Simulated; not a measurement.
cis-V(THF)2Br4 (C8H16Br4O2V). The state is a doublet with charge 0. Geometry PBE-D4/def2-SVP, basis def2-TZVP.

```json
{"run": "A", "HOMO (eV)": "-9.18", "LUMO (eV)": "-2.24"}
{"run": "B", "HOMO (eV)": "-5.63", "LUMO (eV)": "-4.85"}
{"run": "C", "HOMO (eV)": "-4.95", "LUMO (eV)": "-4.62"}
{"run": "D", "HOMO (eV)": "-7.09", "LUMO (eV)": "-4.12"}
```

Single mean-field runs in def2-TZVP are fitted with def2-universal-jkfit. Another isomer (doublet) lies 0.05 eV lower at PBE0-D4/def2-TZVP; other spin states weren't run for this one.

HOMO and LUMO are taken over both spins.

Q: The runs used PBE, PBE0, r2SCAN, ωB97M-V. Estimate which is which.

A: A ωB97M-V (range-separated); B r2SCAN (0 % exact exchange); C PBE (0 % exact exchange); D PBE0 (25 % exact exchange). Exact exchange lowers occupied and raises empty levels; among semilocal functionals meta-GGAs tend to open the gap a little, and such runs are hard to tell apart. The gap grows from 0.34 eV (PBE) to 6.94 eV (ωB97M-V).

Cost: 4 timed runs behind this (inputs of 31 atoms) needed 9 to 33 s of wall time each, on one NVIDIA H100 GPU, with 4 threads of AMD EPYC 7R13. The hosts and some GPUs were shared, and the program was a development build.
